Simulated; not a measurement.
Results of a calculation; reference values are marked as such.
Q: U2+, 90 electrons, occupied as [Rn] 5f(5/2: 3, 7/2: 0) 6d(3/2: 1, 5/2: 0) (not the ground configuration). Level of theory: Dirac Kohn-Sham, PBE, spin-unpolarised, spherical densities, finite nucleus; Fermi nuclear charge, rms radius 5.8571 fm (a radial shooting solver on a logarithmic mesh with Libxc functionals). Some entries of the table are withheld. Estimate them.

orbital,occ.,eigenvalue (hartree),r(max) (bohr)
1s1/2,2,-4250.356,0.008131
2s1/2,2,-794.2452,0.04858
2p1/2,2,-766.7146,0.03464
2p3/2,4,-626.0864,0.04357
3s1/2,2,-200.8352,0.1371
3p1/2,2,(1),(2)
3p3/2,4,(3),(4)
3d3/2,4,-135.2960,0.1112
3d5/2,6,-128.7200,0.1159
4s1/2,2,-51.50663,0.3051
4p1/2,2,-45.74502,(5)
4p3/2,4,-37.29944,(6)
4d3/2,4,-28.03975,(7)
4d5/2,6,-26.48579,(8)
4f5/2,6,(9),0.2835
4f7/2,8,(10),0.2878
5s1/2,2,-11.78965,0.6347
5p1/2,2,-9.54913,0.6529
5p3/2,4,-7.55443,0.7247
5d3/2,4,-4.25852,0.7840
5d5/2,6,-3.96274,0.8077
6s1/2,2,-2.21505,1.354
6p1/2,2,-1.56878,1.479
6p3/2,4,-1.24227,1.672
5f5/2,3,-0.60099,1.054
5f7/2,0,-0.57007,1.075
6d3/2,1,(11),2.243
6d5/2,0,(12),2.334

A: 
(1) 3p1/2 eigenvalue (hartree): -188.1291
(2) 3p1/2 r(max) (bohr): 0.1268
(3) 3p3/2 eigenvalue (hartree): -155.7302
(4) 3p3/2 r(max) (bohr): 0.1446
(5) 4p1/2 r(max) (bohr): 0.3009
(6) 4p3/2 r(max) (bohr): 0.3354
(7) 4d3/2 r(max) (bohr): 0.3232
(8) 4d5/2 r(max) (bohr): 0.3331
(9) 4f5/2 eigenvalue (hartree): -14.32014
(10) 4f7/2 eigenvalue (hartree): -13.91538
(11) 6d3/2 eigenvalue (hartree): -0.53074
(12) 6d5/2 eigenvalue (hartree): -0.50596

The run behind this needed 0.22 s of wall time on one thread (processor not recorded).
